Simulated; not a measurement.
Reactions of `OB(O)c1ccsc1`.

Calculated with an electronic-structure code (gas phase, PBE0-D4/def2-TZVP geometries, no zero-point term in ΔE). CBS: MP2 limit from def2 TZ/QZ plus the TZ coupled-cluster correction, frozen cores. This one scheme is used for every species. Functionals use def2-TZVPP. B3LYP here is the variant with VWN-RPA as its local correlation; programs differ in this. Elements past krypton have def2 core potentials. For Se, Te outer-core shells are correlated without core-valence functions, which leaves a few kJ/mol of doubt a bond. Scalar relativity is left out up to krypton. One conformer a species, not always the lowest.

```
                                                          reaction  B3LYP-D4 (eV)  CCSD(T)/CBS(def2) (eV)
`OB(O)c1ccsc1` + `FC(F)(F)[SeH]` → `OB(O)[Se]C(F)(F)F` + thiophene          -0.33                   -0.35
            `OB(O)c1ccsc1` + `CC[TeH]` → `CC[Te]B(O)O` + thiophene          -0.12                   -0.18
             `OB(O)c1ccsc1` + `OB(O)O` → `OB(O)OB(O)O` + thiophene          -0.94                   -0.92
                        `OB(O)c1ccsc1` + HCl → `Clc1ccsc1` + `OBO`           0.84                    0.89
 `OB(O)c1ccsc1` + `O=C/C=C\O` → `O[B-]1(O)OC=CC=[O+]1` + thiophene          -0.61                   -0.64
   `OB(O)c1ccsc1` + `Fc1ccc[nH]1` → `OB(O)c1ccc[nH]1` + `Fc1ccsc1`          -0.24                   -0.21
                    `OB(O)c1ccsc1` + CH₃OH → `COB(O)O` + thiophene          -1.07                   -1.05
```

Largest T1 diagnostic: 0.018, for `O=C/C=C\O`.

Wall-clock times of runs on species here (2 to 14 atoms): PBE0-D4/def2-TZVPP single point (18 runs), 0.2 to 6.5 s each on 2 to 4 threads, plus one NVIDIA H100 GPU for 5 of the runs; PBE0-D4/def2-TZVP vibrational analysis (11 runs), 1.5 s to 3.9 min each on 2 to 4 threads, plus one NVIDIA H100 GPU for one of the runs. They ran on various AMD EPYC, Arm Neoverse and Intel Xeon processors (where recorded). Some hosts and some GPUs were shared with other jobs. The program was a development build.
